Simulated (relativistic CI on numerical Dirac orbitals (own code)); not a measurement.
Fm⁵²⁺: q coefficients and field-shift factors

Method of calculation: Dirac-Coulomb-Breit CI, separate exchange-only KLI orbitals for each configuration, derivatives by finite differences, unscaled Slater integrals, QED left out (own radial code, finite nucleus).

Configurations in the expansion (outside the closed core [Ar] 3d10): 4s²4p⁶4d¹⁰4f², 4s²4p⁶4d⁹4f³, 4s²4p⁵4d¹⁰4f³, 4s²4p⁶4d¹⁰4f5s, 4s²4p⁶4d¹⁰4f5p, 4s4p⁶4d¹⁰4f³, 4s²4p⁶4d¹⁰5s², 4s²4p⁶4d⁹4f²5s. Levels of other configurations are missing.

With x = (α/α₀)² − 1 an excitation energy changes as ω = ω₀ + qx; K = 2q/ω₀ is the relative enhancement. Terms are leading LS components, so labels can repeat. The field-shift factor is F = δν/δ⟨r²⟩ for the transition from the lowest level.

Lowest level 4s²4p⁶4d¹⁰4f² ³H4.

```tsv
Level	ω₀ (cm⁻¹)	q (cm⁻¹)	F (GHz/fm²)
4s²4p⁶4d¹⁰4f² ³F2	43497	5599	1.84
4s²4p⁶4d¹⁰4f² ³P0	159923	14630	6.74
4s²4p⁶4d¹⁰4f² ³H5	189347	182900	30.2
4s²4p⁶4d¹⁰4f² ¹G4	211419	182700	30.8
4s²4p⁶4d¹⁰4f² ³F3	214744	184900	31.1
4s²4p⁶4d¹⁰4f² ¹I6	265731	192500	34
4s²4p⁶4d¹⁰4f² ³P2	271916	183100	32.6
4s²4p⁶4d¹⁰4f² ³P1	304285	187400	33.9
4s²4p⁶4d¹⁰4f² ³H6	409289	352900	59.7
4s²4p⁶4d¹⁰4f² ³F4	411912	367600	61.6
4s²4p⁶4d¹⁰4f² ¹D2	477225	366500	63.3
4s²4p⁶4d¹⁰4f² ¹S0	599718	358900	66.3
4s²4p⁶4d⁹4f³ ⁵H°4	2665560	28720	181
4s²4p⁶4d⁹4f³ ⁵H°3	2672459	40820	182
4s²4p⁶4d⁹4f³ ⁵G°2	2681676	39620	181
4s²4p⁶4d⁹4f³ ³H°5	2691021	27520	182
4s²4p⁶4d⁹4f³ ³L°7	2712601	21430	182
4s²4p⁶4d⁹4f³ ³K°6	2713060	22870	182
4s²4p⁶4d⁹4f³ ³D°2	2716750	34130	182
4s²4p⁶4d⁹4f³ ³P°1	2733261	39360	183
4s²4p⁶4d⁹4f³ ³G°4	2752732	32650	184
4s²4p⁶4d⁹4f³ ³F°3	2769107	35830	183
4s²4p⁶4d⁹4f³ ⁵D°0	2785659	55930	188
```

At this charge energies of transitions that change n are usually good to better than 1 %, and those within a shell (Δn = 0) to a few per cent.

Problem. Which transition from the lowest level has the largest |K|?

Solution. 4s²4p⁶4d¹⁰4f² ³H5 at 189347 cm⁻¹, K = 1.93.
